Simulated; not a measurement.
Input for the program:
Input:
```yaml
crystal:
  periodic: [false, false, false]
  atoms:
    - {symbol: B, position_ang: [-0.00000000, -0.00000000, -0.77001619]}
    - {symbol: F, position_ang: [0.00000000, 0.00000000, 0.42778677]}
basis:
  gaussian:
    orbitals: cc-pVDZ
hamiltonian:
  xc: b3lyp
total_charge: 1
magnetization: {spin_polarized: true, initial_magnetization: 1}
```

What is the computed number of basis functions (B3LYP/cc-pVDZ)?

28

Predict the <S^2> from B3LYP/cc-pVDZ.

0.752
